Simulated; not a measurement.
Reactions of F$_{2}$H$_{5}$NOSi$_{2}$, SMILES `O[SiH](F)N[SiH2]F`.

Gas-phase electronic energies from the program, PBE0-D4/def2-TZVP geometries. CBS: MP2 limit from def2 TZ/QZ plus the TZ coupled-cluster correction, frozen cores. This one scheme is used for every species. Functionals use def2-TZVPP. One conformer a species, not always the lowest.

```json
{"reaction": "`O[SiH](F)N[SiH2]F` + `CN[SiH2]O` → `CN([SiH2]O)[SiH2]F` + `N[SiH](O)F`", "CCSD(T)/CBS(def2) (kJ/mol)": "-5"}
{"reaction": "`O[SiH](F)N[SiH2]F` + H₂ → `O[SiH](F)N[SiH3]` + H–F", "CCSD(T)/CBS(def2) (kJ/mol)": "131"}
{"reaction": "`O[SiH](F)N[SiH2]F` + `F[SiH](F)S` → `F[SiH2]S[SiH](F)F` + `N[SiH](O)F`", "CCSD(T)/CBS(def2) (kJ/mol)": "7"}
{"reaction": "`O[SiH](F)N[SiH2]F` + H₂O → `O[SiH2]N[SiH](O)F` + H–F", "CCSD(T)/CBS(def2) (kJ/mol)": "44"}
{"reaction": "`O[SiH](F)N[SiH2]F` + `N=C=O` → `O=C=N[SiH2]F` + `N[SiH](O)F`", "CCSD(T)/CBS(def2) (kJ/mol)": "-26"}
{"reaction": "`O[SiH](F)N[SiH2]F` + `FBN([SiH3])[SiH3]` → `F[SiH2]N[SiH](F)F` + `OBN([SiH3])[SiH3]`", "CCSD(T)/CBS(def2) (kJ/mol)": "-29"}
{"reaction": "`O[SiH](F)N[SiH2]F` + `N[SiH](O)Cl` → `O[Si@H](F)N[Si@H](O)Cl` + `N[SiH2]F`", "CCSD(T)/CBS(def2) (kJ/mol)": "?"}
{"reaction": "`O[SiH](F)N[SiH2]F` + `C[SiH](N)O` → `C[Si@H](O)N[Si@@H](O)F` + `N[SiH2]F`", "CCSD(T)/CBS(def2) (kJ/mol)": "?"}
{"reaction": "`O[SiH](F)N[SiH2]F` + `C#CO` → `C#CO[SiH2]F` + `N[SiH](O)F`", "CCSD(T)/CBS(def2) (kJ/mol)": "-30"}
{"reaction": "`O[SiH](F)N[SiH2]F` + H–F → `F[SiH2]N[SiH](F)F` + H₂O", "CCSD(T)/CBS(def2) (kJ/mol)": "?"}
```

Fill in the missing values. (Estimate.)

Computed: `O[SiH](F)N[SiH2]F` + `N[SiH](O)Cl` → `O[Si@H](F)N[Si@H](O)Cl` + `N[SiH2]F`: -9.5 kJ/mol; `O[SiH](F)N[SiH2]F` + `C[SiH](N)O` → `C[Si@H](O)N[Si@@H](O)F` + `N[SiH2]F`: -13.1 kJ/mol; `O[SiH](F)N[SiH2]F` + H–F → `F[SiH2]N[SiH](F)F` + H₂O: -41.7 kJ/mol.

Largest T1 diagnostic: 0.018, for `N=C=O`.

Wall times of runs on species here (2 to 15 atoms): PBE0-D4/def2-TZVPP single point (23 runs), 0.05 to 14 s each on 2 to 4 threads, plus one NVIDIA H100 GPU for 5 of the runs; PBE0-D4/def2-TZVP vibrational analysis (17 runs), 0.15 s to 4.3 min each on 2 to 4 threads, plus one NVIDIA H100 GPU for one of the runs. They ran on various AMD EPYC, Arm Neoverse and Intel Xeon processors (where recorded). Some hosts and some GPUs were shared, and the program was a development build.
